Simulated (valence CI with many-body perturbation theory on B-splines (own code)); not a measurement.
# Level structure of Cm73+

Calculated by configuration interaction combined with many-body perturbation theory (CI+MBPT): five valence electrons over a frozen Dirac-Fock core [Ar], a basis of 7 s, 7 p, 8 d, 6 f, 4 g, 1 h functions for each j, with the one-electron correlation potential Σ1 (screened to all orders), the two-electron term Σ2, the three-electron term Σ3, Breit, model QED; selected single and double excitations, second order for the rest, scaled by the run's own slope (own B-spline code, finite nucleus).

The last digits are not significant, and no measured levels were compared; by estimate large intervals hold to a few tenths of a per cent, small ones and those within an open d or f shell to about a per cent. Excitations out of the core, of the other parity, are not computed and may begin above about 357 eV (a cautious bound); beyond it only levels of the ground parity were kept, without lifetimes. Only levels of the ground parity were solved; by the run's estimate the other parity begins above the list, which can be wrong where configurations are misplaced.

Levels 1 to 27 of 27, with energies above the lowest level, (3d3/2^4 3d5/2) J=5/2. "Leading %" is the weight of the configuration and term that name the level; weights of strongly mixed levels are sums over their largest components and can fall short. In the jj column 3d3/2^4 stands for four electrons in 3d with j = 3/2.

```tsv
No.	Configuration	Term	J	E (eV)	Leading %	Second component	Leading jj
1	3d5	2D	5/2	0.00	28	22 % 3d5 4P	3d3/2^4 3d5/2 (100 %)
2	3d5	6S	5/2	225.79	28	25 % 3d5 4P	3d3/2^3 3d5/2^2 (99 %)
3	3d5	2H	11/2	240.04	48	27 % 3d5 4G	3d3/2^3 3d5/2^2 (100 %)
4	3d5	4G	7/2	240.12	29	27 % 3d5 2F	3d3/2^3 3d5/2^2 (100 %)
5	3d5	4D	3/2	244.23	36	25 % 3d5 4P	3d3/2^3 3d5/2^2 (100 %)
6	3d5	2G	9/2	249.72	38	23 % 3d5 4F	3d3/2^3 3d5/2^2 (100 %)
7	3d5	2D	5/2	256.42	42	22 % 3d5 2F	3d3/2^3 3d5/2^2 (99 %)
8	3d5	2F	7/2	261.87	39	38 % 3d5 2G	3d3/2^3 3d5/2^2 (100 %)
9	3d5	2S	1/2	265.09	38	31 % 3d5 4P	3d3/2^3 3d5/2^2 (99 %)
10	3d5	2D	3/2	290.72	68	14 % 3d5 4F	3d3/2^3 3d5/2^2 (99 %)
11	3d5	6S	5/2	464.54	40	26 % 3d5 4G	3d3/2^2 3d5/2^3 (99 %)
12	3d5	4G	11/2	475.26	52	48 % 3d5 2I	3d3/2^2 3d5/2^3 (100 %)
13	3d5	4D	7/2	476.67	52	43 % 3d5 4G	3d3/2^2 3d5/2^3 (100 %)
14	3d5	4G	9/2	478.74	66	34 % 3d5 2G	3d3/2^2 3d5/2^3 (100 %)
15	3d5	2I	13/2	480.71	100		3d3/2^2 3d5/2^3 (100 %)
16	3d5	4D	1/2	488.66	80	19 % 3d5 2S	3d3/2^2 3d5/2^3 (100 %)
17	3d5	4P	3/2	489.90	54	36 % 3d5 4F	3d3/2^2 3d5/2^3 (100 %)
18	3d5	2F	5/2	490.20	43	34 % 3d5 4D	3d3/2^2 3d5/2^3 (100 %)
19	3d5	2H	9/2	496.76	54	46 % 3d5 4F	3d3/2^2 3d5/2^3 (100 %)
20	3d5	2G	7/2	499.90	61	36 % 3d5 2F	3d3/2^2 3d5/2^3 (100 %)
21	3d5	2D	3/2	503.49	81	19 % 3d5 4D	3d3/2^2 3d5/2^3 (99 %)
22	3d5	4F	5/2	504.89	66	27 % 3d5 2D	3d3/2^2 3d5/2^3 (100 %)
23	3d5	2G	7/2	512.93	50	31 % 3d5 2F	3d3/2^2 3d5/2^3 (99 %)
24	3d5	4P	1/2	514.04	52	45 % 3d5 2P	3d3/2^2 3d5/2^3 (98 %)
25	3d5	2G	9/2	525.42	82	10 % 3d5 4F	3d3/2^2 3d5/2^3 (100 %)
26	3d5	2P	3/2	548.12	74	23 % 3d5 2D	3d3/2^2 3d5/2^3 (100 %)
27	3d5	2D	5/2	554.96	83	9 % 3d5 2F	3d3/2^2 3d5/2^3 (99 %)
```

The ionisation energy to 3d4 3P_0 of the next ion comes out as 9182.8 eV (NIST: 9180 ± 90 eV (theoretical)). All 27 levels together are meant to be complete up to 356.78 eV.

The calculation behind this took 41 s of wall time on one thread of Intel Xeon at 2.3 GHz. The host was shared with other jobs, which can slow a run.
